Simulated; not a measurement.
Worked example: CHBr2Cl + Sn(CH3)Cl → CHBrCl2 + Sn(CH3)Br

Species: CHBr2Cl `ClC(Br)Br`, singlet; Sn(CH3)Cl, singlet; CHBrCl2 `ClC(Cl)Br`, singlet; Sn(CH3)Br, singlet. The partners trade Br for Cl: C–Br and Sn–Cl bonds give way to C–Cl and Sn–Br.

Shapes, held fixed at every level: PBE0-D4/def2-TZVP. Programs: an electronic-structure code. The zero-point and thermal change to 298 K, harmonic and unscaled (PBE0-D4/def2-TZVP), is +0.8 kJ/mol.

At CCSD(T)/def2-TZVPP; 1 Eh = 2625.50 kJ/mol:

```
  species   energy (Eh)
  CHBr2Cl  -5643.761197
Sn(CH3)Cl   -713.267540
  CHBrCl2  -3530.781167
Sn(CH3)Br  -2826.250486
```

Task: Work out ΔH(298 K) of the reaction at this level.

Result: 
1. Products less reactants: (-3530.781167) + (-2826.250486) − [(-5643.761197) + (-713.267540)] = -0.002916 Eh = -7.7 kJ/mol.
2. With the thermal change: -7.7 + (+0.8) = -6.9 kJ/mol.

Other levels give -17.8 (MP2/def2-SVP) to -5.6 kJ/mol (MP2/def2-TZVPP). No measured value is set beside it here. For atoms past krypton def2 sets carry core potentials with scalar relativity. Relativity is left out for Br. Outer-core shells of Br, Sn are correlated in most correlated rows, in sets that cover them unevenly.

Timing: 28 timed runs behind this (inputs of 5 to 6 atoms) needed 1.1 to 57 s of wall time each (median 3.1 s), on 2 to 4 threads of Arm Neoverse V1 or Arm Neoverse V2 (where recorded). Some hosts were shared with other jobs. The program was a development build.
